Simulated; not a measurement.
The lawrencium ion Lr18+, 85 electrons, occupied as [Hg] 5f5.

Method: scalar-relativistic Kohn-Sham, PBE, spin-unpolarised, spherical densities, point nucleus; computed with a radial shooting solver on a logarithmic mesh with Libxc functionals.

Energy parts (Ry):
| part | energy |
|---|---|
| total | -74889.1406 |
| kinetic | 93898.9556 |
| electron-nucleus | -192499.2044 |
| Hartree | 24844.3164 |
| exchange-correlation | -1133.2082 |

Orbitals (lengths in bohr, moments of r in powers of bohr):
orbital  occ.  eigenvalue (Ry)      <r^2>   <1/r>
1s          2        -11373.59  0.0001855   154.8
2s          2        -2248.688   0.002731   36.47
2p          6        -1780.260   0.002641   27.99
3s          2        -608.8227    0.01760   13.22
3p          6        -482.2085    0.01999   10.90
3d         10        -392.6841    0.01685   9.952
4s          2        -185.7258    0.07926   5.796
4p          6        -144.5924    0.09628   4.897
4d         10        -110.4366     0.1037   4.412
4f         14        -76.65626    0.09626   4.074
5s          2        -64.63718     0.3118   2.728
5p          6        -51.02499     0.3988   2.314
5d         10        -38.67914     0.5004   2.005
5f          5        -26.75464     0.6725   1.669
6s          2        -29.21050      1.099   1.382
6p          0        -24.46746      1.414   1.192
7s          0        -16.94585      3.003  0.8321

The highest occupied level is 5f at -364.02 eV. Summed over all electrons, <r^2> = 17.05 bohr^2, which gives a Langevin (diamagnetic) susceptibility term of -13.5 x 10^-6 cm^3/mol. For comparison, the ionisation energy in NIST's Atomic Spectra Database is 403 eV (theoretical). In exact Kohn-Sham theory the highest level is minus the ionisation energy, but local and semilocal functionals leave it too shallow, through self-interaction and a potential that decays too fast; potentials with the right tail come closer. The density falls to 0.001 e/bohr^3 at r = 1.98 bohr.

Beside tabulated values, note that spin-unpolarised runs miss the spin-polarisation part of the exchange energy of open shells, and scalar-relativistic runs lack spin-orbit coupling.

The calculation behind this took 0.18 s on one thread (processor not recorded).
